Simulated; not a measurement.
Species: Md83+. Configuration: [Ar]. Calculated with a radial shooting solver on a logarithmic mesh with Libxc functionals: scalar-relativistic Kohn-Sham, LDA (Slater exchange, VWN5 correlation), spin-polarised, spherical densities, finite nucleus; Fermi nuclear charge, rms radius 5.89 fm (estimated from 0.836 A^(1/3) + 0.57 fm).

Normalised radial functions P(r) = r R(r), r in bohr:

r,2s
0.0007593,1.3261
0.001046,1.5916
0.00144,1.8802
0.001983,2.1730
0.002731,2.4334
0.003761,2.6002
0.005179,2.5804
0.007132,2.2514
0.009822,1.4833
0.01353,0.2002
0.01863,-1.5114
0.02565,-3.2852
0.03533,-4.4781
0.04865,-4.4740
0.067,-3.2453
0.09226,-1.5945
0.1271,-0.4718
0.175,-0.0708
0.241,-0.0042
0.3318,-0.0001

2s: eigenvalue -35927 eV, 1 radial node at r = 0.0141 bohr, <r> = 0.0492 bohr, 90 % of the charge inside 0.0772 bohr.

The run behind this needed 0.12 s of wall time on one thread (processor not recorded).
